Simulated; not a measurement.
A nudged elastic band was laid between two geometries of ClH + F3HSi (7 atoms, charge 0, multiplicity 1).

Level of theory: RKS B3LYP-D4/def2-SVP.

```
movable images  : 5
climbing image  : yes
spring          : 5.0 eV/Å²
optimiser       : quadratic models (default)
start path      : through a guess of the saddle point
force threshold : 0.05 eV/Å
iteration limit : 60
end points      : relaxed
```

Image 0:

```xyz
7
Properties=species:S:1:pos:R:3
Si 0.374 0.000 -0.180
H 0.464 0.000 1.280
F 1.849 0.000 -0.813
F -0.377 1.302 -0.733
F -0.377 -1.302 -0.733
Cl -2.759 0.000 1.395
H -2.431 0.000 2.644
```

Image 6:

```xyz
7
Properties=species:S:1:pos:R:3
Si -0.422 0.000 -0.725
H -0.266 0.000 2.830
F 0.611 0.000 0.495
F -0.145 1.295 -1.615
F -0.145 -1.295 -1.614
Cl -2.321 0.000 -0.040
H -0.570 0.000 3.528
```

(1) What changes between the two ends?

(2) What energy profile does the band end with?

(3) What is the geometry of the highest image?

The band took 17 iterations and about 2.8 core-minutes.

## Answers

(1) Bonds broken: Si1–H2, Cl6–H7. Bonds formed: Si1–Cl6, H2–H7. ClH + F3HSi becomes ClF3Si + H2.

(2) The forces met the threshold. The highest image is number 3 of 0 to 6, 41.0 kcal/mol above the first end and 55.3 kcal/mol above the last; the last end lies 14.3 kcal/mol below the first. Neighbouring images differ by up to 1.5 eV, so the band resolves the path poorly. A vibrational analysis at the climbing image gives one clearly imaginary mode, 990i cm⁻¹: a first-order saddle point. The orbitals stay closed-shell, which can raise the energy where a bond breaks towards radicals; this wasn't checked here.

```
image  path coordinate (Å)  energy (kcal/mol)  Si1–H2 (Å)  Cl6–H7 (Å)  Si1–Cl6 (Å)
    0                 0.00                0.0        1.46        1.29         3.51
    1                 0.80                1.1        1.46        1.29         3.41
    2                 1.61                9.7        1.48        1.31         2.97
    3                 2.41               41.0        1.66        1.63         2.37
    4                 3.46                6.3        2.41        2.22         2.07
    5                 4.51              -12.4        3.19        2.77         2.02
    6                 5.56              -14.3        3.56        3.97         2.02
```

(3) 
```xyz
7
Properties=species:S:1:pos:R:3
Si -0.241 0.000 0.012
H 0.061 0.000 1.646
F 1.377 0.000 -0.077
F -0.580 1.381 -0.720
F -0.580 -1.381 -0.720
Cl -2.390 0.000 1.021
H -0.906 0.000 1.699
```

Time of the run: 87 s on 2 threads of Intel(R) Xeon(R) 6975P-C (Granite Rapids) (shared host), peak memory 0.2 GiB.
